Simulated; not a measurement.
```yaml
crystal:
  periodic: [false, false, false]
  atoms:
    - {symbol: Hg, position_ang: [0.000046, 0.000085, 0.000001]}
    - {symbol: C, position_ang: [-0.003465, -0.014833, 2.095404]}
    - {symbol: H, position_ang: [-0.437685, 0.908521, 2.484087]}
    - {symbol: H, position_ang: [1.014700, -0.105213, 2.479297]}
    - {symbol: H, position_ang: [-0.589415, -0.856101, 2.471073]}
    - {symbol: C, position_ang: [0.003497, 0.014888, -2.095404]}
    - {symbol: H, position_ang: [-1.018485, 0.017722, -2.479776]}
    - {symbol: H, position_ang: [0.515265, -0.868103, -2.483502]}
    - {symbol: H, position_ang: [0.515542, 0.903036, -2.471180]}
basis:
  gaussian: {orbitals: def2-TZVP, point_charges: [{charge: 2.00, position_ang: [3.530, 0.586, -0.421]}]}
total_charge: 1
magnetization: {spin_polarized: true, initial_magnetization: 1}
hamiltonian: {xc: {name: HF}, dispersion: d4}
scf: {lower_state_search: light}
```

```sh
$ dft run in.yaml --threads 2 --pin off --events-out ev --progress --plain --max-ram 4352MiB
```

Output, abridged:

```
Functional definition: HF
1271 factors; their error is unknown
mean field evaluation 1: about -6287.9956 eV, gradient 2.7e1 eV
mean field evaluation 2: about -6291.0150 eV, gradient 1.2e1 eV
mean field evaluation 4: about -6291.7613 eV, gradient 1.3e0 eV
mean field evaluation 8: about -6291.7992 eV, gradient 1.8e-1 eV
mean field evaluation 16: about -6287.3849 eV, gradient 2.1e1 eV
mean field evaluation 32: about -6291.9437 eV, gradient 2.3e-1 eV
mean field -6291.94425782 eV, -231.2246866419 hartree, gradient 1.8e-5 eV, S^2 0.880835; 0 other end points of the search recorded, 0 dependent functions left out
reference -6291.94425782 eV, -231.2246866419 hartree; 19, 18 occupied and 122, 123 virtual orbitals, 1271 factors
Total energy: -6292.34970507 eV, -231.2395865534 hartree
```

Hardware: 2 threads of Intel Xeon Platinum 8375C on a shared host. Wall time 4 s.

In the def2 sets Hg takes a core potential; there is no spin–orbit coupling. The charge 1 doublet is spin-contaminated (final ⟨S²⟩ up to 0.88, 0.75 for a pure state).
